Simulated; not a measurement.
BH5S (SMILES B.S) moved off its minimum; all values from the program, cores frozen in correlated methods.
(charge 0, multiplicity 1)
```xyz
7

B     -1.08992    -0.68881    -0.06330
H     -1.40254    -1.11763     1.01319
H     -1.97499     0.31261    -0.15041
H     -1.13020    -1.32482    -0.95236
S      0.54821     0.26079     0.09316
H      1.46253    -0.66346     0.01527
H      0.81767     0.59726    -1.03823
```

Forces at wB97M-V/def2-TZVPP (eV/Å):

```
atom      Fx      Fy      Fz
----  ------  ------  ------
B1    -2.826   3.134   2.188
H2     0.662  -0.277   0.041
H3     1.562  -1.144  -0.143
H4     0.204  -1.858  -2.313
S5    -1.238  -0.481   4.622
H6     0.865  -0.916   0.192
H7     0.771   1.540  -4.587
```

Give the forces (eV/Å), the total energy and the dipole at CCSD(T)/aug-cc-pV(T+d)Z.


```tsv
atom	Fx	Fy	Fz
B1	-2.877	3.131	2.211
H2	0.656	-0.333	0.147
H3	1.501	-1.055	-0.165
H4	0.219	-1.943	-2.432
S5	-1.141	-0.422	4.665
H6	0.879	-0.945	0.208
H7	0.763	1.568	-4.635
```
Energy -425.4756 hartree, dipole 4.21 D.
